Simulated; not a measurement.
The numbers below are computed, except where a source is named.
All-electron atom: Pb2+ in [Xe] 4f14 5d9.5 6s2 6d0.5 (fractional occupations, a model configuration).

Level of theory: Dirac Kohn-Sham, revPBE, spin-unpolarised, spherical densities, finite nucleus; open shells are shared between the two j in proportion to 2j + 1; Fermi nuclear charge, rms radius 5.5012 fm (a radial shooting solver on a logarithmic mesh with Libxc functionals).

Energy parts (hartree):
total: -20921.7369
kinetic: 24328.2930
electron-nucleus: -52869.6147
Hartree: 8009.4596
exchange-correlation: -389.8749

Orbitals (lengths in bohr, moments of r in powers of bohr; <r^-3> diverges for s and p1/2; r(max) is where P^2 peaks):
orbital,occ.,eigenvalue (hartree),<r^2>,<r^-3>,r(max),small-component weight
1s1/2,2,-3231.773,0.0003575,-,0.009845,9.78e-02
2s1/2,2,-578.2359,0.005366,-,0.05738,2.26e-02
2p1/2,2,-555.5496,0.003775,-,0.04198,2.27e-02
2p3/2,4,-475.0995,0.004957,23390,0.04970,1.99e-02
3s1/2,2,-139.3944,0.03477,-,0.1615,7.59e-03
3p1/2,2,-129.1038,0.03158,-,0.1504,7.54e-03
3p3/2,4,-111.1538,0.03792,5523,0.1660,6.75e-03
3d3/2,4,-94.15846,0.02892,969.3,0.1289,6.63e-03
3d5/2,6,-90.33807,0.03064,791.2,0.1331,6.42e-03
4s1/2,2,-32.16932,0.1667,-,0.3629,2.61e-03
4p1/2,2,-27.70477,0.1691,-,0.3603,2.52e-03
4p3/2,4,-23.31152,0.2003,1358,0.3919,2.21e-03
4d3/2,4,-16.01976,0.2082,216.3,0.3832,2.01e-03
4d5/2,6,-15.19957,0.2190,172.4,0.3928,1.93e-03
5s1/2,2,-6.06024,0.8168,-,0.7900,7.03e-04
4f5/2,6,-5.76149,0.2432,37.89,0.3477,1.57e-03
4f7/2,8,-5.57653,0.2501,35.90,0.3522,1.54e-03
5p1/2,2,-4.53441,0.9363,-,0.8281,6.16e-04
5p3/2,4,-3.71050,1.131,250.9,0.9047,5.21e-04
5d3/2,3.8,-1.59233,1.804,26.72,1.050,3.36e-04
5d5/2,5.7,-1.49361,1.929,20.76,1.081,3.16e-04
6s1/2,2,-1.09420,5.068,-,1.889,1.23e-04
6p1/2,0,-0.76253,7.072,-,2.175,8.72e-05
6p3/2,0,-0.67044,8.626,27.81,2.409,7.18e-05
7s1/2,0,-0.37559,26.82,-,4.580,2.80e-05
6d3/2,0.2,-0.33546,20.78,1.800,3.710,3.04e-05
6d5/2,0.3,-0.32871,21.73,1.455,3.811,2.95e-05
5f5/2,0,-0.19658,36.67,0.06991,4.938,1.22e-05
5f7/2,0,-0.19632,36.87,0.06666,4.953,1.20e-05

The highest occupied level is 6d5/2 at -8.945 eV. The configuration is held as typed, so some empty levels lie below it. The electron density at the nucleus is 2.738e+06 e/bohr^3. The density falls to 0.001 e/bohr^3 at r = 4.05 bohr.

The calculation behind this took 0.18 s of wall time on one thread (processor not recorded).
